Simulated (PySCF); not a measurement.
Si(Cl)(F)2(OAc) (C2H3ClF2O2Si), SMILES Cl[Si](F)(F)OC(C)=O. Atoms are numbered in the order given.

```xyz
11

C     -3.1449     0.2154     0.4580
C     -1.7855     0.1995    -0.1752
O     -1.4933     0.6092    -1.2643
O     -0.8428    -0.3558     0.6432
Si     0.7449    -0.4335     0.1459
F      0.9007    -1.3384    -1.1605
F      1.5078    -1.1750     1.3397
Cl     1.5635     1.3844    -0.1330
H     -3.8689     0.6621    -0.2333
H     -3.4408    -0.8129     0.7140
H     -3.1037     0.7893     1.3958
```

Geometry: ωB97X-D3(BJ)/def2-SVP. Other conformers were not sampled.

These are HF/def2-TZVP (PySCF) values and carry that method's errors.

Atomic charges (e):

```tsv
atom	IAO	Mulliken	Löwdin	meta-Löwdin
C1	-0.41	-0.31	-0.22	-0.32
C2	…	0.50	-0.42	0.66
O3	-0.51	-0.44	0.08	-0.51
O4	-0.70	-0.46	0.11	-0.67
Si5	…	1.25	-0.24	1.79
F6	-0.56	-0.36	-0.01	-0.53
F7	-0.57	-0.37	-0.02	-0.54
Cl8	…	-0.23	0.31	-0.27
H9	…	0.15	0.13	0.13
H10	…	0.14	0.14	0.13
H11	…	0.14	0.14	0.13
```

Task: Some entries are withheld; supply them. (An estimate is asked for; the answer gives what the named calculation found.)

Result: 
- C2, IAO: 0.67
- Si5, IAO: 1.92
- Cl8, IAO: -0.31
- H9, IAO: 0.16
- H10, IAO: 0.16
- H11, IAO: 0.16

Computed Mayer and Wiberg (Löwdin basis) orders of the bonds:
```tsv
bond	Mayer	Wiberg
C1–C2	0.99	1.25
C2–O3	1.95	2.68
C2–O4	1.02	1.57
O4–Si5	1.03	1.37
Si5–F6	1.04	1.66
Si5–F7	1.04	1.65
Si5–Cl8	1.19	1.88
C1–H9	0.99	0.90
C1–H10	0.96	0.89
C1–H11	0.96	0.89
```
